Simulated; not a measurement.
Reactions of CH9NSSi2 (`NC[SiH2]S[SiH3]`).

Isolated molecules relaxed with PBE0-D4/def2-TZVP; ΔE leaves out vibrations. CBS: MP2 limit from def2 TZ/QZ plus the TZ coupled-cluster correction, frozen cores. This one scheme is used for every species. Double bonds are as drawn, so ΔE can hold a change between cis and trans. Each species was taken in one conformer, which may not be the lowest.

Order these by ΔE at CCSD(T)/CBS, lowest first. (Best estimate.)
A. `NC[SiH2]S[SiH3]` + acetaldehyde → `O=CC[SiH3]` + `NC[SiH2]S`
B. `NC[SiH2]S[SiH3]` + H₂O → `NC[SiH2]O` + `[SiH3]S`
C. `NC[SiH2]S[SiH3]` + NH₃ → `N[SiH2]S[SiH3]` + CH₃NH₂
D. `NC[SiH2]S[SiH3]` + `O[SiH](O)S` → `[SiH3]S[SiH2]S` + `NC[SiH](O)O`
E. `NC[SiH2]S[SiH3]` + `B/C=C(/O)F` → `F[SiH2]S[SiH3]` + `B/C=C(\O)CN`
F. `NC[SiH2]S[SiH3]` + `CCS[SiH2]Cl` → `NC[SiH2][SiH2]Cl` + `CCSS[SiH3]`
G. `NC[SiH2]S[SiH3]` + `CO[SiH](N)O` → `CO[SiH2]CN` + `N[SiH](O)S[SiH3]`

E (-168.8 kJ/mol), C (-61.5 kJ/mol), B (-24.0 kJ/mol), D (-0.4 kJ/mol), G (+15.1 kJ/mol), A (+68.6 kJ/mol), F (+155.4 kJ/mol).

Largest T1 diagnostic: 0.014, for `CC=O`.

Wall times of runs on species here: PBE0-D4/def2-TZVP vibrational analysis (15 runs), 0.8 s to 9.5 min each. They ran on 2 to 4 threads of various AMD EPYC, Arm Neoverse and Intel Xeon processors (where recorded). Some shared hosts; development build.
